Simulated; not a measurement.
Gd14+, configuration [Ar] 3d10 4s2 4p5 4d10 4f3 5s2 (not the ground configuration).

Method: scalar-relativistic Kohn-Sham, LDA (Slater exchange, Perdew-Wang correlation), spin-polarised, spherical densities, finite nucleus; open shells are filled with parallel spins first (spin-orbit coupling, left out, can overturn this in heavy ions); Fermi nuclear charge, rms radius 5.1569 fm; computed with a radial shooting solver on a logarithmic mesh with Libxc functionals.

Energy parts (eV):
part                      energy
total                 -304556.48
kinetic                327047.89
electron-nucleus      -728056.02
Hartree                102701.80
exchange-correlation    -6250.15

Orbitals (lengths in bohr, moments of r in powers of bohr; r(90%) holds 90 % of the orbital's charge):
| orbital | occ. | eigenvalue (eV) | r(90%) |
|---|---|---|---|
| 1s up | 1 | -50356.03 | 0.0397 |
| 1s down | 1 | -50355.43 | 0.0397 |
| 2s up | 1 | -8569.871 | 0.144 |
| 2s down | 1 | -8569.413 | 0.144 |
| 2p up | 3 | -7664.470 | 0.134 |
| 2p down | 3 | -7663.897 | 0.134 |
| 3s up | 1 | -2136.349 | 0.358 |
| 3s down | 1 | -2133.949 | 0.358 |
| 3p up | 3 | -1855.639 | 0.363 |
| 3p down | 3 | -1853.210 | 0.363 |
| 3d up | 5 | -1483.814 | 0.344 |
| 3d down | 5 | -1481.814 | 0.344 |
| 4s up | 1 | -659.0029 | 0.775 |
| 4s down | 1 | -653.7850 | 0.776 |
| 4p up | 3 | -564.0027 | 0.821 |
| 4p down | 2 | -558.9232 | 0.823 |
| 4d up | 5 | -432.1973 | 0.889 |
| 4d down | 5 | -427.3345 | 0.892 |
| 4f up | 3 | -285.8372 | 0.996 |
| 4f down | 0 | -281.1477 | 1.00 |
| 5s up | 1 | -282.4180 | 1.52 |
| 5s down | 1 | -280.3111 | 1.53 |

The highest occupied level is 5s down at -280.31 eV. The configuration is held as typed, so some empty levels lie below it. The electron density at the nucleus is 6.562e+05 e/bohr^3 (large components only). Summed over all electrons, <r^2> = 11.94 bohr^2, which gives a Langevin (diamagnetic) susceptibility term of -9.46 x 10^-6 cm^3/mol.

The run behind this took 0.61 s on one thread (processor not recorded).
